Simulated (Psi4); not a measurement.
HS, charge -1, singlet, at a GFN2-xTB geometry (a state made from the parent by changing its charge), with bond 2-1 at 1.8 times its length.

Psi4 was given this input:
```
memory 2 GB

molecule {
-1 1
  S    -0.00000000   -0.00000000   -0.07864229
  H     0.00000000    0.00000000    2.32781169
}

set basis 6-31g**
set stability_analysis check
set scf_type pk

energy('scf')
print_variables()
```

### Question
What does this run give for the number of basis functions, nuclear repulsion energy?

### Answer

The number of basis functions is 24 and the nuclear repulsion energy is 3.5184 Eh.

The nuclear repulsion energy depends only on the nuclear charges and their distance, and the number of functions only on the elements and the basis set, here with Cartesian d functions.
